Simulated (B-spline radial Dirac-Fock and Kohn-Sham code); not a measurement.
## Electron momentum distribution of Ds⁶⁸⁺: Compton profiles

System: the Ds⁶⁸⁺ ion, [Kr] 4d6 (predicted ground configuration).

Method: the impulse approximation on Dirac-Fock orbitals of the configuration average with a finite nucleus. Computed with a B-spline atomic structure program. pz is in atomic units of momentum; subshell profiles are per electron, for a selection of subshells; open shells are spread over both j values by their weights.

```
 pz   J total   J 4p1/2   J 4d3/2   J 4d5/2
  0     1.263    0.0477    0.0385    0.0397
0.8     1.259    0.0477    0.0385    0.0397
  1     1.257    0.0477    0.0385    0.0397
1.2     1.254    0.0476    0.0385    0.0397
1.4     1.251    0.0476    0.0385    0.0397
1.6     1.247    0.0476    0.0385    0.0397
1.8     1.243    0.0475    0.0385    0.0397
  2     1.238    0.0475    0.0385    0.0397
2.5     1.224    0.0472    0.0385    0.0396
  3     1.207    0.0468    0.0385    0.0396
  4     1.162    0.0451    0.0383    0.0394
  5     1.104    0.0422    0.0377    0.0387
  7    0.9577    0.0329    0.0347    0.0352
 10    0.7251    0.0167    0.0246    0.0240
 15    0.4633   0.00484   0.00741   0.00669
 20    0.3210   0.00426   0.00261   0.00268
 30    0.1584   0.00155   0.00207   0.00208
 40   0.08376  0.000335  0.000958  0.000850
 60   0.02968  0.000230  0.000132  9.66e-05
100  0.007786  7.21e-05  4.68e-06  2.48e-06
```

J(0) = 1.263. The 4p3/2 subshell gives the largest part, 17 %.

Mean momentum ⟨p⟩ by subshell (a.u.): 1s1/2 167, 2s1/2 58.9, 2p1/2 75.1, 2p3/2 51.3, 3s1/2 28.1, 3p1/2 33.3, 3p3/2 26.3, 3d3/2 31.4, 3d5/2 29.7, 4s1/2 16.5, 4p1/2 18.6, 4p3/2 16.0, 4d3/2 18.2, 4d5/2 17.5.
